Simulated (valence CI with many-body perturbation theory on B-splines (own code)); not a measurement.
# Lv³³⁺: electric-dipole lines

Level of theory: relativistic CI+MBPT: five valence electrons over a frozen Dirac-Fock core [Xe] 4f14 5d10, a basis of 7 s, 7 p, 7 d, 7 f, 4 g, 2 h functions for each j, with the one-electron correlation potential Σ1, the two-electron term Σ2, the three-electron term Σ3, Breit, model QED; selected CI, second order for the rest, scaled by the run's own slope (own B-spline code, finite nucleus).

No measured spectrum was set against this ion. As an estimate, large intervals hold to a few tenths of a per cent, small ones and those within an open d or f shell to about a per cent. Core correlation moves these levels by up to 19000 cm⁻¹, and in measured spectra 5 to 20 % of such shifts remained as error; rates that hang on mixing are uncertain with them. Among the levels kept, up to 350 cm⁻¹ of a level comes from second order outside the variational space, and about a tenth of that is noise between levels of different J, which matters for small intervals. The start configuration was taken from a lighter ion of the sequence.

Lines 51 to 100 of 127 in falling wavelength, among levels below 197110 cm⁻¹, chosen from the strongest by gf and those to the six lowest levels. Wavelengths and rates use the calculated energies. Electric multipoles are in the length gauge, E1 and E2 with the static RPA response of the core. Weak lines are less certain than strong ones. Lines between different terms over intervals too small for the method are left out, as are lines whose strength nearly cancels. The highest levels of a list are the least certain.

Levels are named by their leading jj configuration (3d3/2^4 stands for four electrons in 3d with j = 3/2), which in mixed levels can hold well under half, so a name can repeat and another be missing. Letters in brackets count levels of one name in rising energy.

| λ vac (nm) | Upper | Lower | A (s⁻¹) | S (a.u.) with core polarisation | S without |
| --- | --- | --- | --- | --- | --- |
| 206.9 | (5f5/2^4 6s) J=5/2 | (5f5/2^4 5f7/2) J=5/2 [a] | 4.70e+01 | 1.23e-06 | 1.44e-06 |
| 206.2 | (5f5/2^3 5f7/2^2) J=1/2 | (5f5/2^4 6s) J=3/2 | 7.23e+02 | 6.26e-06 | 9.70e-06 |
| 203.4 | (5f5/2^3 5f7/2^2) J=9/2 [a] | (5f5/2^4 6s) J=9/2 | 2.37e+02 | 9.85e-06 | 1.47e-05 |
| 190.7 | (5f5/2^3 5f7/2^2) J=5/2 [b] | (5f5/2^4 6s) J=5/2 | 1.81e+03 | 3.71e-05 | 5.55e-05 |
| 189.6 | (5f5/2^3 5f7/2 6s) J=11/2 | (5f5/2^4 5f7/2) J=9/2 [b] | 1.11e+03 | 4.49e-05 | 6.61e-05 |
| 188.3 | (5f5/2^3 5f7/2 6s) J=9/2 [a] | (5f5/2^4 5f7/2) J=9/2 [b] | 2.92e+02 | 9.61e-06 | 1.46e-05 |
| 186.0 | (5f5/2^4 6s) J=5/2 | (5f5/2^4 5f7/2) J=7/2 [a] | 4.87e+02 | 9.28e-06 | 1.37e-05 |
| 180.4 | (5f5/2^3 5f7/2 6s) J=5/2 | (5f5/2^4 5f7/2) J=3/2 [b] | 1.13e+02 | 1.96e-06 | 2.96e-06 |
| 175.4 | (5f5/2^3 5f7/2 6s) J=7/2 [a] | (5f5/2^4 5f7/2) J=5/2 [b] | 2.56e+02 | 5.45e-06 | 7.58e-06 |
| 172.7 | (5f5/2^3 5f7/2^2) J=5/2 [b] | (5f5/2^4 6s) J=3/2 | 2.74e+03 | 4.17e-05 | 6.18e-05 |
| 169.5 | (5f5/2^3 5f7/2^2) J=7/2 [a] | (5f5/2^4 6s) J=9/2 | 3.94e+02 | 7.57e-06 | 1.16e-05 |
| 168.8 | (5f5/2^3 5f7/2 6s) J=13/2 | (5f5/2^4 5f7/2) J=11/2 [b] | 5.72e+02 | 1.90e-05 | 2.81e-05 |
| 163.0 | (5f5/2^3 5f7/2 6s) J=3/2 | (5f5/2^4 5f7/2) J=5/2 [b] | 6.01e+02 | 5.14e-06 | 7.51e-06 |
| 158.9 | (5f5/2^3 5f7/2 6s) J=9/2 [b] | (5f5/2^4 5f7/2) J=11/2 [b] | 1.72e+03 | 3.40e-05 | 5.11e-05 |
| 156.7 | (5f5/2^3 5f7/2^2) J=9/2 [a] | (5f5/2^4 6s) J=7/2 | 3.97e+02 | 7.54e-06 | 1.12e-05 |
| 155.1 | (5f5/2^3 5f7/2 6s) J=5/2 | (5f5/2^4 5f7/2) J=5/2 [b] | 3.47e+02 | 3.84e-06 | 5.51e-06 |
| 152.5 | (5f5/2^4 5f7/2) J=7/2 [c] | (5f5/2^4 6s) J=9/2 | 2.81e+02 | 3.93e-06 | 6.12e-06 |
| 149.6 | (5f5/2^3 5f7/2^2) J=5/2 [a] | (5f5/2^4 6s) J=7/2 | 8.68e+01 | 8.61e-07 | 1.40e-06 |
| 149.0 | (5f5/2^3 5f7/2 6s) J=11/2 | (5f5/2^4 5f7/2) J=13/2 | 6.46e+02 | 1.26e-05 | 1.93e-05 |
| 141.8 | (5f5/2^3 5f7/2 6s) J=11/2 | (5f5/2^4 5f7/2) J=11/2 [a] | 5.08e+02 | 8.57e-06 | 1.26e-05 |
| 141.0 | (5f5/2^3 5f7/2 6s) J=9/2 [a] | (5f5/2^4 5f7/2) J=11/2 [a] | 1.22e+04 | 1.69e-04 | 2.48e-04 |
| 139.9 | (5f5/2^3 5f7/2 6s) J=7/2 [b] | (5f5/2^4 5f7/2) J=5/2 [b] | 3.81e+03 | 4.12e-05 | 6.11e-05 |
| 139.7 | (5f5/2^3 5f7/2^2) J=5/2 [c] | (5f5/2^4 6s) J=5/2 | 4.20e+02 | 3.39e-06 | 5.08e-06 |
| 139.2 | (5f5/2^3 5f7/2^2) J=7/2 [b] | (5f5/2^4 6s) J=9/2 | 9.84e+02 | 1.05e-05 | 1.58e-05 |
| 136.2 | (5f5/2^3 5f7/2^2) J=9/2 [b] | (5f5/2^4 6s) J=9/2 | 7.08e+02 | 8.83e-06 | 1.28e-05 |
| 135.8 | (5f5/2^3 5f7/2^2) J=7/2 [a] | (5f5/2^4 6s) J=7/2 | 5.34e+01 | 5.29e-07 | 7.46e-07 |
| 135.2 | (5f5/2^3 5f7/2 6s) J=7/2 [a] | (5f5/2^4 5f7/2) J=7/2 [b] | 7.29e+02 | 7.12e-06 | 1.03e-05 |
| 133.0 | (5f5/2^3 5f7/2 6s) J=9/2 [b] | (5f5/2^4 5f7/2) J=9/2 [b] | 2.80e+03 | 3.26e-05 | 4.84e-05 |
| 130.5 | (5f5/2^3 5f7/2 6s) J=11/2 | (5f5/2^4 5f7/2) J=9/2 [a] | 2.69e+03 | 3.55e-05 | 5.06e-05 |
| 129.9 | (5f5/2^3 5f7/2 6s) J=9/2 [a] | (5f5/2^4 5f7/2) J=9/2 [a] | 1.41e+03 | 1.52e-05 | 2.31e-05 |
| 129.7 | (5f5/2^3 5f7/2^2) J=5/2 [c] | (5f5/2^4 6s) J=3/2 | 1.28e+04 | 8.30e-05 | 1.24e-04 |
| 127.5 | (5f5/2^3 5f7/2^2) J=9/2 [c] | (5f5/2^4 6s) J=9/2 | 3.47e+03 | 3.55e-05 | 5.35e-05 |
| 124.6 | (5f5/2^4 5f7/2) J=7/2 [c] | (5f5/2^4 6s) J=7/2 | 5.73e+00 | 4.38e-08 | 6.62e-08 |
| 122.9 | (5f5/2^3 5f7/2 6s) J=5/2 | (5f5/2^4 5f7/2) J=7/2 [b] | 1.81e+02 | 9.94e-07 | 1.41e-06 |
| 121.9 | (5f5/2^3 5f7/2^2) J=11/2 [b] | (5f5/2^4 6s) J=9/2 | 8.32e+02 | 8.92e-06 | 1.39e-05 |
| 121.0 | (5f5/2^4 6s) J=1/2 | (5f5/2^4 5f7/2) J=1/2 | 5.29e+02 | 9.25e-07 | 1.13e-06 |
| 118.4 | (5f5/2^3 5f7/2^2) J=5/2 [b] | (5f5/2^4 6s) J=7/2 | 4.45e+00 | 2.19e-08 | 2.99e-08 |
| 116.6 | (5f5/2^3 5f7/2 6s) J=9/2 [b] | (5f5/2^4 5f7/2) J=7/2 [b] | 3.75e+03 | 2.93e-05 | 4.26e-05 |
| 116.4 | (5f5/2^3 5f7/2 6s) J=13/2 | (5f5/2^4 5f7/2) J=13/2 | 3.84e+03 | 4.19e-05 | 6.18e-05 |
| 115.6 | (5f5/2^3 5f7/2^2) J=7/2 [b] | (5f5/2^4 6s) J=7/2 | 1.09e+03 | 6.68e-06 | 1.03e-05 |
| 115.1 | (5f5/2^3 5f7/2^2) J=11/2 [c] | (5f5/2^4 6s) J=9/2 | 1.80e+02 | 1.62e-06 | 2.29e-06 |
| 114.6 | (5f5/2^3 5f7/2 6s) J=7/2 [a] | (5f5/2^4 5f7/2) J=9/2 [a] | 2.12e+04 | 1.26e-04 | 1.86e-04 |
| 113.8 | (5f5/2^3 5f7/2^2) J=9/2 [d] | (5f5/2^4 6s) J=9/2 | 3.08e+03 | 2.24e-05 | 3.26e-05 |
| 113.6 | (5f5/2^3 5f7/2^2) J=9/2 [b] | (5f5/2^4 6s) J=7/2 | 4.14e+03 | 2.99e-05 | 4.51e-05 |
| 113.1 | (5f5/2^3 5f7/2 6s) J=7/2 [b] | (5f5/2^4 5f7/2) J=7/2 [b] | 1.54e+04 | 8.80e-05 | 1.29e-04 |
| 112.0 | (5f5/2^3 5f7/2 6s) J=13/2 | (5f5/2^4 5f7/2) J=11/2 [a] | 1.27e+04 | 1.23e-04 | 1.79e-04 |
| 110.7 | (5f5/2^4 6s) J=1/2 | (5f5/2^4 5f7/2) J=3/2 [a] | 3.70e+01 | 4.94e-08 | 1.06e-07 |
| 109.1 | (5f5/2^4 6s) J=7/2 | (5f5/2^5) J=5/2 | 2.94e+03 | 1.51e-05 | 2.18e-05 |
| 108.7 | (5f5/2^3 5f7/2 6s) J=15/2 | (5f5/2^4 5f7/2) J=13/2 | 7.27e+03 | 7.38e-05 | 1.07e-04 |
| 108.7 | (5f5/2^3 5f7/2 6s) J=1/2 | (5f5/2^4 5f7/2) J=1/2 | 7.47e+03 | 9.47e-06 | 1.33e-05 |

The calculation behind this took 25 min (wall time) on one thread of Intel Xeon at 2.3 GHz. The host was shared with other jobs, which can slow a run.
